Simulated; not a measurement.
Program: an electronic-structure code. Geometries: PBE0-D4/def2-TZVP. ΔE: electronic, gas phase. CCSD(T)/CBS is the MP2 limit (def2-TZVPP, def2-QZVPP) plus CCSD(T) − MP2 in def2-TZVPP, frozen cores. DFT in def2-TZVPP. HSE06 is defined as in plane-wave codes. For Ge, Ti outer-core shells are correlated without core-valence functions, which leaves a few kJ/mol of doubt a bond. Scalar relativity is left out up to krypton.

`[CH3][GeH]([CH3])[CH3]` + `[F][Ti]([F])([Cl])[Cl]` → `[CH3][GeH]([CH3])[Cl]` + `[CH3][Ti]([F])([F])[Cl]`  (redistribution)

```json
{"level": "r2SCAN-D4", "ΔE (kJ/mol)": "68.0"}
{"level": "HSE06-D4", "ΔE (kJ/mol)": "60.8"}
{"level": "r2SCAN", "ΔE (kJ/mol)": "67.9"}
{"level": "LC-ωPBE", "ΔE (kJ/mol)": "56.4"}
{"level": "CCSD(T)/def2-SVP", "ΔE (kJ/mol)": "71.1"}
{"level": "CCSD(T)/def2-TZVPP", "ΔE (kJ/mol)": "64.7"}
{"level": "HF/CBS(def2)", "ΔE (kJ/mol)": "40.0"}
{"level": "MP2/CBS(def2)", "ΔE (kJ/mol)": "61.5"}
```

Q: What does CCSD(T)/CBS give? (Estimate.)

A: The calculation gave: +56.3 kJ/mol. The listed levels differ from it by 11.7, 4.5, 11.6, 0.1, 14.8, 8.4, -16.3, 5.2 kJ/mol.

Q: What do rigid-rotor, harmonic-oscillator terms from PBE0-D4/def2-TZVP frequencies (298.15 K, 1 bar) make of the CCSD(T)/CBS value? (Best estimate.)

A: the program gave: ΔZPE = -4.5 kJ/mol, ΔH = +52.7 kJ/mol, ΔS = 21 J/(mol·K), ΔG = +46.4 kJ/mol.

Largest T1 diagnostic among the species: 0.024, so the coupled-cluster value is less sure than usual.

From BLYP to BHLYP (50 % exact exchange), in def2-TZVPP and without D4, ΔE moves by −16.7 kJ/mol. Leaving LDA and LC-ωPBE aside and taking each functional with its dispersion term where it has one, the values, not all of them listed here, spread over 19.0 kJ/mol, from BHLYP-D4 to PBE-D4. LDA lies +5.6 kJ/mol from PBE without D4. In def2-TZVPP, CCSD(T) changes the Hartree–Fock value by +24.9 kJ/mol (the triples alone add +11.6 kJ/mol) and MP2 changes it by +30.0 kJ/mol.

CCSD(T)/CBS has its own doubt, a few kJ/mol and more with outer-core shells, so smaller differences from it don't rank the levels.

Wall times of runs on species here (5 to 14 atoms): PBE-D4/def2-TZVPP single point (4 runs), 2 to 3.2 s each; LC-wPBE/def2-TZVPP single point (2 runs), 2.3 to 3.6 s each; r2SCAN-D4/def2-TZVPP single point (4 runs), 3.7 to 7 s each; CCSD(T)/def2-SVP single point (4 runs), 3.9 to 9 s each; MP2/def2-QZVPP single point (4 runs), 10 to 23 s each; CCSD(T)/def2-TZVPP single point (4 runs), 96 s to 4.5 min each. They ran on 4 threads of various AMD EPYC, Arm Neoverse and Intel Xeon processors. The hosts were shared with other jobs. The program was a development build.
